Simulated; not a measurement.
`[CH3][Ge]([CH3])([F])[Cl]` + `C[SiH](O)[SbH2]` → `[CH3][Ge]([CH3])([OH])[F]` + `C[SiH](Cl)[SbH2]`  (redistribution)

Isolated molecules relaxed with PBE0-D4/def2-TZVP; ΔE leaves out vibrations. CCSD(T)/CBS is the MP2 limit (def2-TZVPP, def2-QZVPP) plus CCSD(T) − MP2 in def2-TZVPP, frozen cores. def2 core potentials past Kr. For Ge, Sb outer-core shells are correlated without core-valence functions, which leaves a few kJ/mol of doubt a bond. Scalar relativity is left out up to krypton. Each species was taken in one conformer, which may not be the lowest.

```
                    species  SCS-MP2/def2-TZVPP energy (Eh)
`[CH3][Ge]([CH3])([F])[Cl]`                     -2714.76626
          `C[SiH](O)[SbH2]`                      -645.98995
`[CH3][Ge]([CH3])([OH])[F]`                     -2330.77072
         `C[SiH](Cl)[SbH2]`                     -1029.97597
```

Q: Work out ΔE.

A: ΔE = (-2330.77072) + (-1029.97597) − (-2714.76626) − (-645.98995) = 0.00952 Eh = +0.26 eV. CCSD(T)/CBS gives +0.25 eV.

Largest T1 diagnostic among the species: 0.013.

In def2-TZVPP, CCSD(T) changes the Hartree–Fock value by −0.08 eV (the triples alone add −0.01 eV) and MP2 changes it by −0.09 eV.

Wall times of runs on species here (10 to 12 atoms): PBE0-D4/def2-TZVPP single point (4 runs), 3.5 to 6 s each on 2 to 4 threads; PBE0-D4/def2-TZVP vibrational analysis (2 runs), 2.1 to 3.2 min each on 2 to 4 threads, plus one NVIDIA H100 GPU for one of the runs. They ran on AMD EPYC 7R13 or Arm Neoverse V1. The hosts and some GPUs were shared, and the program was a development build.
